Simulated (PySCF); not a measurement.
# Ge2H5ClO

The system: Ge2H5ClO, a small molecule; neutral, singlet. The structure, one conformer, was relaxed in the gas phase by PBE0-D3(BJ)/def2-SVP. No frequency run checks that it is a minimum.

SMILES: [OH][GeH]([Cl])[GeH3]

Coordinates in Å:
```
Ge1     0.614    0.519   -0.598
Ge2    -0.577   -1.166    0.653
O3     -0.023    2.083   -0.056
Cl4     0.121    0.270   -2.707
H5      2.156    0.522   -0.548
H6     -0.107   -2.550    0.177
H7     -2.077   -0.998    0.379
H8     -0.288   -1.013    2.155
H9      0.331    2.831   -0.552
```

Shieldings: GIAO PBE0/pcSseg-2. Shifts are against computed references at the same level: H TMS (σ 31.24 ppm). Core levels by delta-SCF with SCAN, pcX-2 on the ionised atom and pcseg-1 elsewhere, spin-free X2C (2p3/2 is the spin-free 2p value less a third of a first-order spin-orbit splitting); from the vacuum level, for chosen atoms.

(1) Give the shieldings and core levels atom by atom.

(2) By CAM-B3LYP/def2-SVPD (TDDFT singlets, Tamm-Dancoff triplets, ionisation by delta-SCF), where does absorption start, and what does vertical ionisation take?

## Answers

(1) 
| atoms | bonded to | σ (ppm) | δ (ppm) | core level (eV) |
| --- | --- | --- | --- | --- |
| Ge1 | 1 Cl + 1 Ge + 1 O + 1 H | 1267.3 | - | - |
| Ge2 | 1 Ge + 3 H | 1648.9 | - | - |
| O3 | 1 Ge + 1 H | 270.9 | - | 1s 538.26 |
| Cl4 | 1 Ge | 880.9 | - | 2p3/2 205.35 |
| H5 | 1 Ge | 24.73 | 6.51 | - |
| H6 H7 H8 | 1 Ge | 27.42 | 3.82 | - |
| H9 | 1 O | 29.89 | 1.36 | - |

Values are those of this one static structure, with the three H of a rotating XH3 group averaged; atoms that internal rotation interchanges would show their mean in an NMR spectrum.

(2) The lowest singlet lies at 6.60 eV (f 0.068), the strongest of the first 6 at 7.44 eV (f 0.318), the lowest triplet at 5.94 eV; vertical ionisation takes 10.40 eV.

Shieldings and excitations lack spin-orbit coupling, which matters at and next to atoms heavier than Zn.

Cost: 3 timed runs behind this (inputs of 9 atoms) took 9.1 s to 1.9 min of wall time each, on one thread of Arm Neoverse V2. For example: PBE0/pcSseg-2 NMR shielding, 36 s; TDDFT CAM-B3LYP/def2-SVPD, 1.9 min. Each time covers all that its run computed. The hosts were shared, so the times are rough.
